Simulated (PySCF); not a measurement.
Isomers of C6H12N2OSi, one GFN2-xTB conformer each. Single-point energies are computed at PBE0/pcSseg-1 (PySCF, gas phase, no added dispersion term), electronic only.

| SMILES | GFN2-xTB relative energy (kJ/mol) |
| --- | --- |
| Cc1nnc([Si](C)(C)C)o1 | 101.7 |
| C=C1[SiH2]N(C)C[C@H]1C(N)=O | 24.8 |
| C[C@](CC#N)(CC=O)[SiH2]N | 139.7 |
| CN(C)Cc1cnoc1[SiH3] | 145.9 |
| CN[SiH2]CCc1ncco1 | 0.0 |
| COc1ccnn1[SiH](C)C | 22.5 |

Conformers: `[CH2:1]=[C:2]1[SiH2:3][N:4]([CH3:5])[CH2:6][C@H:7]1[C:8]([NH2:9])=[O:10]` with C6–C7–C8–N9 43°, C7–C8–N9–H 1° and 177°, C1–C2–Si3–N4 -178°, C2–Si3–N4–C5 169°, Si3–N4–C6–C7 -33°, N4–C6–C7–C8 -86°; `[CH3:1][C@:2]([CH2:3][C:4]#[N:5])([CH2:6][CH:7]=[O:8])[SiH2:9][NH2:10]` with C1–C2–C3–C4 -64°, C1–C2–C6–C7 -74°, C2–C6–C7–O8 -25°, C1–C2–Si9–N10 162°, C2–Si9–N10–H 156° and -74°; `[CH3:1][N:2]([CH3:3])[CH2:4][c:5]1[cH:6][n:7][o:8][c:9]1[SiH3:10]` with C1–N2–C4–C5 -77°, N2–C4–C5–C6 148°; `[CH3:1][NH:2][SiH2:3][CH2:4][CH2:5][c:6]1[n:7][cH:8][cH:9][o:10]1` with C1–N2–Si3–C4 55°, N2–Si3–C4–C5 151°, Si3–C4–C5–C6 55°, C4–C5–C6–N7 92°; `[CH3:1][O:2][c:3]1[cH:4][cH:5][n:6][n:7]1[SiH:8]([CH3:9])[CH3:10]` with C1–O2–C3–C4 3°, N6–N7–Si8–C9 115°.

Question: What does PBE0/pcSseg-1 give for the same structures?

Answer: 
```tsv
SMILES	PBE0/pcSseg-1 E (Eh)	PBE0/pcSseg-1 (kJ/mol)	GFN2-xTB (kJ/mol)	point group
Cc1nnc([Si](C)(C)C)o1	-709.43609	0.0	101.7	C1
COc1ccnn1[SiH](C)C	-709.42554	27.7	22.5	C1
C=C1[SiH2]N(C)C[C@H]1C(N)=O	-709.42461	30.2	24.8	C1
CN[SiH2]CCc1ncco1	-709.41255	61.8	0.0	C1
C[C@](CC#N)(CC=O)[SiH2]N	-709.41165	64.2	139.7	C1
CN(C)Cc1cnoc1[SiH3]	-709.34061	250.7	145.9	C1
```

GFN2-xTB puts CN[SiH2]CCc1ncco1 lowest instead; measured from each level's own lowest isomer, the values differ by up to 104.8 kJ/mol (CN(C)Cc1cnoc1[SiH3]: 145.9 against 250.7). As drawn, the lowest has an N–N linkage, which the highest lacks; the highest has an N–O linkage, which the lowest lacks. Neighbours about 10 kJ/mol apart or less (COc1ccnn1[SiH](C)C and C=C1[SiH2]N(C)C[C@H]1C(N)=O; CN[SiH2]CCc1ncco1 and C[C@](CC#N)(CC=O)[SiH2]N) can change places with a better method, another conformer or zero-point energy.

Question: Which frontier levels, dipoles and rotational constants go with these structures?

Answer: 
```csv
SMILES,"HOMO (eV, PBE0/pcSseg-1)",LUMO (eV),dipole (D),"A, B, C (MHz)"
Cc1nnc([Si](C)(C)C)o1,-7.60,-0.42,3.49,"2116, 675.2, 618.8"
COc1ccnn1[SiH](C)C,-6.35,0.79,2.69,"1636, 946.9, 659.4"
C=C1[SiH2]N(C)C[C@H]1C(N)=O,-6.76,-0.51,3.97,"1680, 1005, 764.9"
CN[SiH2]CCc1ncco1,-6.59,0.04,1.61,"2693, 576.3, 537.1"
C[C@](CC#N)(CC=O)[SiH2]N,-7.63,-1.36,2.90,"1730, 825.2, 715.7"
CN(C)Cc1cnoc1[SiH3],-6.90,-0.63,4.69,"1761, 909.2, 691.1"
```

Time and hardware: 6 timed runs behind this (PBE0/pcSseg-1 NMR shielding; inputs of 22 atoms) needed 37 s to 2.5 min of wall time each (median 1.9 min), on one thread of various AMD EPYC and Arm Neoverse processors (where recorded). Some hosts were shared with other jobs.
